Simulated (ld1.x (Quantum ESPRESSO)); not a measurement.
## Scattering properties, TM potential for lawrencium (Lr)

```json
{"Element": "lawrencium (Lr)", "Generator": "ld1.x (Quantum ESPRESSO) 7.5", "Type": "norm-conserving Troullier–Martins (Kleinman–Bylander form)", "Functional": "PBE", "Relativity": "scalar-relativistic", "Frozen core": "[Xe] 4f14 5d10 5f14", "Valence charge": "11", "Reference configuration": "6s2 6p6 6d1 7s2 7p0", "Partial waves": "6p (bound): rc 2.10 bohr; 6d (bound): rc 2.25 bohr; 6f channel at 0.1 Ry: rc 1.75 bohr; 6s (bound): rc 1.65 bohr", "Local potential": "the s channel", "Core correction": "Bessel-smoothed model core, default radius (core density twice the valence density)"}
```

Occupied shells without a wave of their own: 7s. They enter only through the test configuration that unscreens the potential, and ld1.x also counts them in the model core charge.

The phase is arctan(r·u′/u) with u = r·R(r), unwrapped; energies in Ry, scanned from -7 to 5 Ry. A pole is an energy at which the radial function vanishes at the test radius. The pseudo phase is shifted by a multiple of π to meet the all-electron one at the reference energy, and phase errors are pseudo minus all-electron; the curves can meet again beyond the range given. Levels narrower than the energy grid can be missing from the lists of poles.

```json
{"channel": "s", "radius (bohr)": "2.45", "reference energy (Ry)": "-5.22", "poles, all-electron": "-5.14, 3.96", "poles, pseudo": "-5.14, 2.71", "unbroken range about the reference energy with phases within 0.05 rad": "below -1.1", "phase error 1 Ry above the reference energy (rad)": "-0.001"}
{"channel": "p", "radius (bohr)": "2.45", "reference energy (Ry)": "-2.19", "poles, all-electron": "-1.77", "poles, pseudo": "-1.77", "unbroken range about the reference energy with phases within 0.05 rad": "below 0.9", "phase error 1 Ry above the reference energy (rad)": "-0.003"}
{"channel": "d", "radius (bohr)": "2.45", "reference energy (Ry)": "-0.10", "poles, all-electron": "1.66", "poles, pseudo": "1.63", "unbroken range about the reference energy with phases within 0.05 rad": "below 3.9", "phase error 1 Ry above the reference energy (rad)": "-0.002"}
{"channel": "f", "radius (bohr)": "2.45", "reference energy (Ry)": "0.10", "poles, all-electron": "-0.78", "poles, pseudo": "-0.99, 4.00", "unbroken range about the reference energy with phases within 0.05 rad": "-0.6 to 1.3", "phase error 1 Ry above the reference energy (rad)": "-0.029"}
```

The potential misses its own reference levels by up to 0.6 eV. ld1.x takes every shell without a wave as core, so the model core holds the 7s electrons as well and exchange and correlation see them twice. This cancels in the reference configuration, but the file is broken for other ones, and its errors say nothing about a proper core correction.

Phases in the p channel:

```json
{"E (Ry)": "-7.00", "all-electron": "1.400", "pseudo": "1.400"}
{"E (Ry)": "-6.48", "all-electron": "1.391", "pseudo": "1.391"}
{"E (Ry)": "-5.96", "all-electron": "1.380", "pseudo": "1.380"}
{"E (Ry)": "-5.44", "all-electron": "1.367", "pseudo": "1.366"}
{"E (Ry)": "-4.92", "all-electron": "1.349", "pseudo": "1.349"}
{"E (Ry)": "-4.40", "all-electron": "1.325", "pseudo": "1.324"}
{"E (Ry)": "-3.88", "all-electron": "1.287", "pseudo": "1.286"}
{"E (Ry)": "-3.36", "all-electron": "1.216", "pseudo": "1.214"}
{"E (Ry)": "-2.84", "all-electron": "0.990", "pseudo": "0.987"}
{"E (Ry)": "-2.32", "all-electron": "-0.906", "pseudo": "-0.906"}
{"E (Ry)": "-1.80", "all-electron": "-1.559", "pseudo": "-1.560"}
{"E (Ry)": "-1.28", "all-electron": "-1.684", "pseudo": "-1.686"}
{"E (Ry)": "-0.76", "all-electron": "-1.752", "pseudo": "-1.757"}
{"E (Ry)": "-0.24", "all-electron": "-1.812", "pseudo": "-1.822"}
{"E (Ry)": "0.28", "all-electron": "-1.882", "pseudo": "-1.901"}
{"E (Ry)": "0.80", "all-electron": "-1.981", "pseudo": "-2.022"}
{"E (Ry)": "1.32", "all-electron": "-2.151", "pseudo": "-2.260"}
{"E (Ry)": "1.84", "all-electron": "-2.514", "pseudo": "-2.857"}
{"E (Ry)": "2.36", "all-electron": "-3.287", "pseudo": "-3.795"}
{"E (Ry)": "2.88", "all-electron": "-3.991", "pseudo": "-4.261"}
{"E (Ry)": "3.40", "all-electron": "-4.304", "pseudo": "-4.454"}
{"E (Ry)": "3.92", "all-electron": "-4.453", "pseudo": "-4.556"}
{"E (Ry)": "4.44", "all-electron": "-4.539", "pseudo": "-4.620"}
{"E (Ry)": "4.96", "all-electron": "-4.595", "pseudo": "-4.665"}
```

The calculation behind this needed 2.9 s of wall time on one thread (processor not recorded).
